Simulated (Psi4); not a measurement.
Al2Br6, singlet, at a GFN2-xTB geometry (such geometries of metal compounds can be far from the true shape).

Psi4 was given this input:
```
memory 2 GB

molecule {
0 1
Al    1.76634901   -0.01574211   -0.03442948
Al   -1.73190687   -0.00335535   -0.00237179
Br    0.02320804    1.74316267   -0.03587560
Br    2.71911860    0.00299262    1.99039417
Br    2.66412373   -0.04103957   -2.08418245
Br    0.01112647   -1.76187084    0.01362717
Br   -2.64733679    0.03533373    2.03921336
Br   -2.66715611   -0.03558761   -2.03533780
}

set {
  basis sto-3g
}

energy('scf')
print_variables()
```

Q: What does this run give for the dipole moment, nuclear repulsion energy, total energy?

A: 
```
Quantity                           Value
------------------------  --------------
dipole moment                     0.01 D
nuclear repulsion energy    3348.5466 Eh
total energy              -15746.5721 Eh
```
